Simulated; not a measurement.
Reactions of `NC(F)=C[SiH3]`.

Computed with an electronic-structure code on PBE0-D4/def2-TZVP structures; ΔE is electronic, products minus reactants. CCSD(T)/CBS adds triple-zeta CCSD(T) − MP2 to the extrapolated MP2 energy (def2 sets, frozen cores). This one scheme is used for every species. Double bonds are as drawn, so ΔE can hold a change between cis and trans. Functionals use def2-TZVPP. For Br outer-core shells are correlated without core-valence functions, which leaves a few kJ/mol of doubt a bond. Scalar relativity is left out up to krypton. Each species was taken in one conformer, which may not be the lowest.

```tsv
reaction	ωB97X-V (kJ/mol)	CCSD(T)/CBS(def2) (kJ/mol)
`N/C(F)=C/[SiH3]` + `C=N` → `C=N/C(F)=C/[SiH3]` + NH₃	-3	-13
`N/C(F)=C/[SiH3]` + `NC(F)OCF` → `FCOC(F)[SiH3]` + `N/C=C(\N)F`	86	84
`N/C(F)=C/[SiH3]` + HBr → `F/C(Br)=C\[SiH3]` + NH₃	43	32
`N/C(F)=C/[SiH3]` + H₂O → `N/C(F)=C\O` + SiH₄	84	95
`N/C(F)=C/[SiH3]` + `N[Si](N)(N)Cl` → `N[Si](N)([SiH3])Cl` + `N/C=C(\N)F`	144	148
`N/C(F)=C/[SiH3]` + `CO[Si](N)(O)O` → `CO[Si](N)(O)[SiH3]` + `N/C(F)=C\O`	213	222
`N/C(F)=C/[SiH3]` + `C#CCO` → `C#CC[SiH3]` + `N/C(F)=C\O`	-1	-2
```

Largest T1 diagnostic: 0.014, for `C=N/C(F)=C/[SiH3]`.

Wall times of runs on species here: PBE0-D4/def2-TZVP vibrational analysis (12 runs), 0.8 s to 3.4 min each. They ran on 2 to 4 threads of various AMD EPYC, Arm Neoverse and Intel Xeon processors (where recorded). Some shared hosts; development build.
